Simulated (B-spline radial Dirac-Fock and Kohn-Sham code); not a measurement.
**Dipole and non-dipole photoemission parameters of Cf⁵⁺ 4p3/2**

System: Cf⁵⁺, [Rn] 5f7; threshold 1345.3 eV (orbital energy of the model). These are calculated numbers from a B-spline atomic structure program; the model is Dirac-Hartree-Slater photoionisation with a Latter tail; cross sections with all multipoles, angular parameters from the dipole term and its interference with E2.

The run's input, task.json:

```json
{"items": [{
  "Z": 98,
  "q": 5,
  "cfg": [[1, 0, 2], [2, 0, 2], [2, 1, 6], [3, 0, 2], [3, 1, 6], [3, 2, 10], [4, 0, 2], [4, 1, 6], [4, 2, 10], [4, 3, 14], [5, 0, 2], [5, 1, 6], [5, 2, 10], [5, 3, 7], [6, 0, 2], [6, 1, 6]],
  "A": 251,
  "rrms": 5.8435,
  "do": "xps",
  "hv": [56.9, 62.6, 156.0, 220.0, 270.0, 297.0, 300, 328.0, 400, 438.0, 454.0, 1000, 1253.6, 1486.9, 1500.0, 1750.0, 1890.0, 2630.0, 2680.0, 2984.4, 3240.0, 3690.0, 3800.0, 3890.0, 4000, 5650.0, 6000, 6870.0, 7160.0, 7400.0]
}]}
```

Command: `python xray2_run.py task.json out`

For linearly polarised light dσ/dΩ = σ/(4π) [1 + β P₂(cos θ) + (δ + γ cos²θ) sin θ cos φ], with θ from the polarisation vector and φ the angle between the beam and the projection of the electron momentum on the plane normal to the polarisation.

```csv
hν (eV),σ (kb),β,γ,δ
1486.9,115,0.128,-0.031,0.185
1500,114,0.165,-0.003,0.180
1750,94.9,0.631,0.311,0.105
1890,86.1,0.783,0.382,0.079
2630,53.7,1.205,0.374,0.016
2680,52.2,1.222,0.365,0.014
2984.4,44.2,1.310,0.303,0.006
3240,38.8,1.368,0.250,0.002
3690,31.3,1.446,0.164,-0.002
3800,29.7,1.462,0.145,-0.002
3890,28.6,1.475,0.130,-0.002
4000,27.2,1.489,0.112,-0.002
5650,?,?,?,?
6000,12.9,1.643,-0.054,0.007
6870,9.89,1.679,-0.057,0.012
7160,9.11,1.689,-0.051,0.014
7400,8.53,1.696,-0.044,0.015
```

Q: Give the values at 5650 eV.

A: σ = 14.4 kb, β = 1.625, γ = -0.043, δ = 0.005.
